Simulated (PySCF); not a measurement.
# Radial density of Fm⁷²⁺ (fermium, charge +72)

UHF, [Ar] 3d10, closed-shell 1S. Calculation: PySCF 2.14, in an uncontracted even-tempered set (17 s from 24 bohr⁻², ratio 2.5; 13 p from 31 bohr⁻², ratio 2.5; 7 d from 31 bohr⁻², ratio 2.5; 4 f from 120 bohr⁻², ratio 2.7; 3 g from 190 bohr⁻², ratio 2.7); the spin-free X2C one-electron Hamiltonian (Gaussian nucleus).

```json
{"r (bohr)": "0.0110", "4πr²ρ (e/bohr)": "136.5"}
{"r (bohr)": "0.0185", "4πr²ρ (e/bohr)": "131.1"}
{"r (bohr)": "0.0311", "4πr²ρ (e/bohr)": "186.6"}
{"r (bohr)": "0.0523", "4πr²ρ (e/bohr)": "164.3"}
{"r (bohr)": "0.0879", "4πr²ρ (e/bohr)": "153.0"}
{"r (bohr)": "0.148", "4πr²ρ (e/bohr)": "119.6"}
{"r (bohr)": "0.249", "4πr²ρ (e/bohr)": "9.075"}
{"r (bohr)": "0.418", "4πr²ρ (e/bohr)": "0.03269"}
```

Densities and radii are taken from the X2C orbitals without a picture-change correction, which distorts them close to the nucleus.

Spin-orbit coupling, which splits the p, d and f shells strongly at this Z, is absent.
